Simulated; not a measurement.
All-electron atom: Ra5+ in [Hg] 6p3.

Calculated with a radial shooting solver on a logarithmic mesh with Libxc functionals: Dirac Kohn-Sham, PBE, spin-unpolarised, spherical densities, finite nucleus; open shells are shared between the two j in proportion to 2j + 1; Fermi nuclear charge, rms radius 5.7211 fm.

Energy parts (eV):
total: -681187.74
kinetic: 815086.38
electron-nucleus: -1737107.32
Hartree: 252802.91
exchange-correlation: -11969.71

Orbitals (lengths in bohr, moments of r in powers of bohr; r(max) is where P^2 peaks; r(90%) holds 90 % of the orbital's charge):
| orbital | occ. | eigenvalue (eV) | r(90%) | r(max) | <1/r> |
|---|---|---|---|---|---|
| 1s1/2 | 2 | -103952.5 | 0.0269 | 0.008784 | 113.4 |
| 2s1/2 | 2 | -19128.47 | 0.0954 | 0.05190 | 28.42 |
| 2p1/2 | 2 | -18433.69 | 0.0829 | 0.03743 | 28.39 |
| 2p3/2 | 4 | -15358.67 | 0.0957 | 0.04586 | 21.65 |
| 3s1/2 | 2 | -4782.930 | 0.232 | 0.1462 | 10.38 |
| 3p1/2 | 2 | -4464.389 | 0.224 | 0.1357 | 10.30 |
| 3p3/2 | 4 | -3764.444 | 0.248 | 0.1525 | 8.524 |
| 3d3/2 | 4 | -3246.573 | 0.223 | 0.1177 | 8.426 |
| 3d5/2 | 6 | -3101.399 | 0.229 | 0.1222 | 8.052 |
| 4s1/2 | 2 | -1212.014 | 0.493 | 0.3265 | 4.439 |
| 4p1/2 | 2 | -1069.930 | 0.497 | 0.3229 | 4.331 |
| 4p3/2 | 4 | -891.7229 | 0.547 | 0.3561 | 3.720 |
| 4d3/2 | 4 | -661.6703 | 0.561 | 0.3450 | 3.534 |
| 4d5/2 | 6 | -628.5552 | 0.576 | 0.3547 | 3.403 |
| 4f5/2 | 6 | -327.4557 | 0.601 | 0.3059 | 3.113 |
| 4f7/2 | 8 | -319.2193 | 0.610 | 0.3102 | 3.063 |
| 5s1/2 | 2 | -292.1791 | 1.04 | 0.6898 | 1.928 |
| 5p1/2 | 2 | -239.2173 | 1.09 | 0.7139 | 1.815 |
| 5p3/2 | 4 | -200.0112 | 1.21 | 0.7863 | 1.593 |
| 5d3/2 | 4 | -122.7085 | 1.42 | 0.8661 | 1.361 |
| 5d5/2 | 6 | -117.0710 | 1.46 | 0.8909 | 1.314 |
| 6s1/2 | 2 | -81.9727 | 2.25 | 1.490 | 0.8255 |
| 6p1/2 | 1 | -66.5504 | 2.50 | 1.626 | 0.7419 |
| 6p3/2 | 2 | -59.3177 | 2.74 | 1.792 | 0.6656 |

The highest occupied level is 6p3/2 at -59.318 eV. The density falls to 0.001 e/bohr^3 at r = 3.39 bohr. For comparison, the ionisation energy in NIST's Atomic Spectra Database is 64 eV (theoretical). In exact Kohn-Sham theory the highest level is minus the ionisation energy, but local and semilocal functionals leave it too shallow, through self-interaction and a potential that decays too fast; potentials with the right tail come closer. Summed over all electrons, <r^2> = 40.24 bohr^2, which gives a Langevin (diamagnetic) susceptibility term of -31.9 x 10^-6 cm^3/mol. The electron density at the nucleus is 4.434e+06 e/bohr^3.

Beside tabulated values, note that spin-unpolarised runs miss the spin-polarisation part of the exchange energy of open shells.

Run time: the run behind this took 0.26 s of wall time on one thread (processor not recorded).
